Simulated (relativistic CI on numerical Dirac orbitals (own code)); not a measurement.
Calculated levels, U35+

Computed by Dirac-Coulomb-Breit CI, separate exchange-only KLI orbitals for each configuration, QED by a radiative potential, unscaled Slater integrals (own radial code, finite nucleus).

Configurations in the expansion (outside the closed core [Ar] 3d10): 4s2 4p6 4d10 4f11, 4s2 4p6 4d10 4f10 5s, 4s2 4p6 4d9 4f12, 4s2 4p6 4d10 4f9 5s2, 4s2 4p6 4d8 4f13, 4s2 4p6 4d10 4f10 5p, 4s2 4p6 4d10 4f9 5s 5p, 4s2 4p5 4d10 4f12, 4s2 4p6 4d10 4f10 5d, 4s2 4p6 4d10 4f9 5p2, 4s2 4p6 4d9 4f11 5s, 4s2 4p6 4d9 4f10 5s2, 4s 4p6 4d10 4f12, 4s2 4p4 4d10 4f13, 4s2 4p6 4d10 4f10 6s, 4s2 4p5 4d9 4f13, 4p6 4d10 4f13, 4s 4p6 4d9 4f13, 4s 4p6 4d10 4f11 5s, 4s 4p5 4d10 4f13. Levels of other configurations are missing.

The lowest level is 4s2 4p6 4d10 4f11 4I°_15/2, with 84 % of that term; Hund's rules for 4s2 4p6 4d10 4f11 give 4I° with J = 15/2, in agreement.

```
No.         Configuration  Term     J  E (cm⁻¹)    %  Next component (%)  Landé g     jj configuration (%)
  1     4s2 4p6 4d10 4f11   4I°  15/2         0   84              15 2K°    1.173             4f7/2^5 (93)
  2     4s2 4p6 4d10 4f11   2G°   9/2     35058   45              35 4F°    1.143             4f7/2^5 (98)
  3     4s2 4p6 4d10 4f11   2H°  11/2     46752   54              32 4G°    1.124             4f7/2^5 (91)
  4     4s2 4p6 4d10 4f11   2P°   3/2     55694   38              34 2D°    1.212             4f7/2^5 (98)
  5     4s2 4p6 4d10 4f11   4I°  13/2     86010   95               4 2K°    1.094     4f5/2^5 4f7/2^6 (97)
  6     4s2 4p6 4d10 4f11   2D°   5/2     94392   57              22 4F°    1.143             4f7/2^5 (86)
  7     4s2 4p6 4d10 4f11   2F°   7/2    114345   39              23 4F°    1.159             4f7/2^5 (81)
  8     4s2 4p6 4d10 4f11   2H°   9/2    117375   37              35 4F°    1.016     4f5/2^5 4f7/2^6 (97)
  9     4s2 4p6 4d10 4f11   4G°  11/2    127002   47              35 4I°    1.127     4f5/2^5 4f7/2^6 (87)
 10     4s2 4p6 4d10 4f11   4F°   7/2    130793   52              36 2G°    1.086     4f5/2^5 4f7/2^6 (96)
 11     4s2 4p6 4d10 4f11   4S°   3/2    134685   49              24 2D°    1.299     4f5/2^5 4f7/2^6 (98)
 12     4s2 4p6 4d10 4f11   2K°  15/2    140316   68              17 2L°    1.060     4f5/2^5 4f7/2^6 (89)
 13     4s2 4p6 4d10 4f11   4G°   9/2    150251   68              16 4F°    1.163     4f5/2^5 4f7/2^6 (95)
 14     4s2 4p6 4d10 4f11   2D°   5/2    159460   47              29 4F°    1.160     4f5/2^5 4f7/2^6 (88)
 15     4s2 4p6 4d10 4f11   2P°   1/2    165632   82              17 4D°    0.543     4f5/2^5 4f7/2^6 (98)
 16     4s2 4p6 4d10 4f11   2I°  13/2    172810   57              43 2K°    1.011     4f5/2^5 4f7/2^6 (95)
 17     4s2 4p6 4d10 4f11   2H°  11/2    180772   50              41 2I°    1.013     4f5/2^5 4f7/2^6 (85)
 18     4s2 4p6 4d10 4f11   4D°   3/2    182655   36              32 2D°    0.979     4f5/2^5 4f7/2^6 (88)
 19     4s2 4p6 4d10 4f11   4G°   5/2    186007   41              28 2F°    0.859     4f5/2^5 4f7/2^6 (94)
 20     4s2 4p6 4d10 4f11   4D°   7/2    186115   69              11 4G°    1.300     4f5/2^5 4f7/2^6 (87)
 21     4s2 4p6 4d10 4f11   2L°  17/2    188911  100                        1.053    4f5/2^5 4f7/2^6 (100)
 22     4s2 4p6 4d10 4f11   4I°  11/2    193969   48              26 2H°    1.033     4f5/2^4 4f7/2^7 (82)
 23     4s2 4p6 4d10 4f11   4I°   9/2    207331   41              20 4G°    0.960     4f5/2^4 4f7/2^7 (75)
 24     4s2 4p6 4d10 4f11   2H°   9/2    222819   64              30 2G°    0.966     4f5/2^5 4f7/2^6 (73)
 25     4s2 4p6 4d10 4f11   2G°   7/2    233286   54              33 4G°    0.962     4f5/2^4 4f7/2^7 (82)
 26     4s2 4p6 4d10 4f11   2D°   5/2    238127   41              40 4F°    1.027     4f5/2^4 4f7/2^7 (96)
 27     4s2 4p6 4d10 4f11   2P°   3/2    242224   29              25 4F°    1.117     4f5/2^4 4f7/2^7 (90)
 28     4s2 4p6 4d10 4f11   2K°  13/2    249619   53              43 2I°    0.997     4f5/2^4 4f7/2^7 (92)
 29     4s2 4p6 4d10 4f11   2G°   7/2    269754   74              17 4G°    0.929     4f5/2^5 4f7/2^6 (66)
 30     4s2 4p6 4d10 4f11   2D°   3/2    272932   40              26 4D°    0.998     4f5/2^4 4f7/2^7 (92)
 31     4s2 4p6 4d10 4f11   2L°  15/2    273975   82              17 2K°    0.959     4f5/2^4 4f7/2^7 (96)
 32     4s2 4p6 4d10 4f11   4D°   5/2    278263   42              25 4G°    1.082     4f5/2^4 4f7/2^7 (93)
 33     4s2 4p6 4d10 4f11   4D°   1/2    281331   82              17 2P°    0.108     4f5/2^4 4f7/2^7 (98)
 34     4s2 4p6 4d10 4f11   2F°   7/2    282231   62              15 4G°    1.122     4f5/2^4 4f7/2^7 (82)
 35     4s2 4p6 4d10 4f11   2H°  11/2    287307   51              44 2I°    1.020     4f5/2^4 4f7/2^7 (98)
 36     4s2 4p6 4d10 4f11   2H°   9/2    302065   44              26 2G°    0.930     4f5/2^3 4f7/2^8 (84)
 37     4s2 4p6 4d10 4f11   2F°   5/2    325134   82              12 2D°    0.898     4f5/2^5 4f7/2^6 (82)
 38     4s2 4p6 4d10 4f11   2G°   9/2    338227   72              23 2H°    1.057     4f5/2^4 4f7/2^7 (78)
 39     4s2 4p6 4d10 4f11   2D°   3/2    362731   58              18 4D°    0.897     4f5/2^3 4f7/2^8 (92)
 40     4s2 4p6 4d10 4f11   2F°   5/2    412203   72              12 4G°    0.878     4f5/2^3 4f7/2^8 (84)
 41     4s2 4p6 4d10 4f11   2F°   7/2    422942   87              10 2G°    1.121     4f5/2^4 4f7/2^7 (93)
 42  4s2 4p6 4d10 4f10 5s    6I  17/2   1671986   66               29 4K    1.242          4f7/2^4 5s (89)
 43  4s2 4p6 4d10 4f10 5s    4I  15/2   1692007   43               20 2K    1.142          4f7/2^4 5s (91)
 44  4s2 4p6 4d10 4f10 5s    4G  11/2   1725224   46               25 6F    1.270          4f7/2^4 5s (92)
 45  4s2 4p6 4d10 4f10 5s    4P   5/2   1737543   26               24 4D    1.399          4f7/2^4 5s (96)
 46  4s2 4p6 4d10 4f10 5s    2G   9/2   1737722   29               18 4G    1.095          4f7/2^4 5s (93)
 47  4s2 4p6 4d10 4f10 5s    2D   3/2   1743906   33               18 4D    1.012          4f7/2^4 5s (98)
 48  4s2 4p6 4d10 4f10 5s    4H  13/2   1747796   42               24 6G    1.228          4f7/2^4 5s (73)
 49  4s2 4p6 4d10 4f10 5s    2H  11/2   1761202   27               18 4H    1.092          4f7/2^4 5s (72)
 50  4s2 4p6 4d10 4f10 5s    6I  15/2   1761569   66               17 4I    1.197  4f5/2^5 4f7/2^5 5s (90)
 51  4s2 4p6 4d10 4f10 5s    4F   9/2   1765092   49               29 6F    1.312          4f7/2^4 5s (82)
 52  4s2 4p6 4d10 4f10 5s    4I  13/2   1773782   42               30 6I    1.108  4f5/2^5 4f7/2^5 5s (88)
 53  4s2 4p6 4d10 4f10 5s    2F   7/2   1775265   22               21 4F    1.020          4f7/2^4 5s (80)
 54  4s2 4p6 4d10 4f10 5s    4F   9/2   1775529   35               24 2G    1.214          4f7/2^4 5s (86)
 55  4s2 4p6 4d10 4f10 5s    2F   7/2   1781440   25               19 2G    1.029          4f7/2^4 5s (81)
 56  4s2 4p6 4d10 4f10 5s    6I  17/2   1792726   28               26 4K    1.147  4f5/2^5 4f7/2^5 5s (83)
 57  4s2 4p6 4d10 4f10 5s    6S   5/2   1800501   29               19 2D    1.533          4f7/2^4 5s (49)
 58  4s2 4p6 4d10 4f10 5s    4I  15/2   1803667   30               25 2L    1.042  4f5/2^5 4f7/2^5 5s (90)
 59  4s2 4p6 4d10 4f10 5s    6F  11/2   1805823   41               14 6I    1.231  4f5/2^5 4f7/2^5 5s (84)
 60  4s2 4p6 4d10 4f10 5s    2D   3/2   1809964   28               15 4F    1.021          4f7/2^4 5s (65)
 61  4s2 4p6 4d10 4f10 5s    6G  13/2   1810388   47               21 4I    1.253  4f5/2^5 4f7/2^5 5s (85)
 62  4s2 4p6 4d10 4f10 5s    6I   9/2   1813204   23               16 4F    1.036  4f5/2^5 4f7/2^5 5s (86)
 63  4s2 4p6 4d10 4f10 5s    6F   7/2   1814134   32               16 4G    1.121  4f5/2^5 4f7/2^5 5s (91)
 64  4s2 4p6 4d10 4f10 5s    4G   9/2   1815842   22               15 2G    1.150  4f5/2^5 4f7/2^5 5s (91)
 65  4s2 4p6 4d10 4f10 5s    4D   1/2   1820812   51               36 6F   -0.034  4f5/2^5 4f7/2^5 5s (96)
 66  4s2 4p6 4d10 4f10 5s    4L  19/2   1821625   81               16 4M    1.135  4f5/2^5 4f7/2^5 5s (99)
 67  4s2 4p6 4d10 4f10 5s    6G  11/2   1824847   41               22 4I    1.179  4f5/2^5 4f7/2^5 5s (84)
 68  4s2 4p6 4d10 4f10 5s    4F   7/2   1825341   35               20 4D    1.178  4f5/2^5 4f7/2^5 5s (92)
 69  4s2 4p6 4d10 4f10 5s    4F   5/2   1827386   38               19 2D    1.235  4f5/2^5 4f7/2^5 5s (74)
 70  4s2 4p6 4d10 4f10 5s    2D   3/2   1830883   31               19 4P    1.031  4f5/2^5 4f7/2^5 5s (96)
```

Energies count from the lowest computed level; ° marks odd parity. Filled j subshells are mostly left out of the jj labels.

The mean weight of the leading LS term, summed over parents, in these 70 levels is 50 %, and that of the leading jj configuration (from the same eigenvectors) 88 %, so the LS labels are nominal.

At this charge energies of transitions that change n are usually good to better than 1 %, and those within a shell (Δn = 0) to a few per cent. Terms inside the open d or f shell come out too wide with unscaled integrals, by 10 to 20 % near the neutral atom and by less at high charge.

LS names give the leading component of a level, which can be under half, so a name can repeat, a term be missing and a line seem to break the LS rules.

Time and hardware: the run behind this took 18 s on one thread (processor not recorded).
